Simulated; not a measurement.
Reactions of C6H14O2, SMILES `OCCCCCCO`.

Calculated with an electronic-structure code (gas phase, PBE0-D4/def2-TZVP geometries, no zero-point term in ΔE). CCSD(T)/CBS adds triple-zeta CCSD(T) − MP2 to the extrapolated MP2 energy (def2 sets, frozen cores). This one scheme is used for every species, atoms too. For atomizations the MP2-based limit and the directly extrapolated one differ by several kJ/mol either way, and by 10 to 25 for some Ge, Se and Sn compounds, so smaller differences from it don't rank the levels. Functionals use def2-TZVPP. B3LYP here is the variant with VWN-RPA as its local correlation; programs differ in this. Open shells (•) are unrestricted, without spin–orbit coupling. Spin–orbit coupling would lower the free atoms: a little for C, O. Bonds to Ge are less sure, by a few kJ/mol each and by 10 to 20 or more in all where they break to atoms, as the def2 sets lack core-valence functions. Scalar relativity is left out up to krypton. Each species was taken in one conformer, which may not be the lowest.

```csv
reaction,B3LYP-D4 (kJ/mol),PBE0-D4 (kJ/mol),PBE-D4 (kJ/mol),CCSD(T)/CBS(def2) (kJ/mol)
`OCCCCCCO` + `CCCCCCC` → `CCCCCCCCCCO` + `CCCO`,2,2,2,2
`OCCCCCCO` + H–F → `OCF` + `CCCCCO`,0,7,2,18
`OCCCCCCO` + CH₄ → `CCCO` + `CCCCO`,5,5,5,7
`OCCCCCCO` + `O[SiH2]O` → `OCO[SiH2]O` + `CCCCCO`,6,11,9,17
`OCCCCCCO` + `[SH][GeH3]` → `OC[S][GeH3]` + `CCCCCO`,5,7,1,11
`OCCCCCCO` + H₂O → `OCCCCCO` + CH₃OH,50,56,53,62
`OCCCCCCO` → 6 C• + 14 H• + 2 O•,8711,8766,8900,8727
`OCCCCCCO` + H₂ → `CCCO` + `CCCO`,-67,-65,-63,-61
`OCCCCCCO` + H₂ → `CCO` + `CCCCO`,-67,-65,-63,-61
`OCCCCCCO` + `O[SiH3]` → `OCC[SiH2]O` + `CCCCO`,-57,-56,-57,-52
```

Largest T1 diagnostic: 0.012, for `OCO[SiH2]O`.

Wall times of runs on species here (2 to 33 atoms): PBE0-D4/def2-TZVPP single point (20 runs), 0.05 to 5.5 s each on 2 to 10 threads, plus one NVIDIA H100 GPU for 5 of the runs; PBE0-D4/def2-TZVP vibrational analysis (12 runs), 0.15 s to 3.7 min each on 2 to 4 threads. They ran on various AMD EPYC and Arm Neoverse processors (where recorded). Some hosts and some GPUs were shared, so the times are rough. The program was a development build.
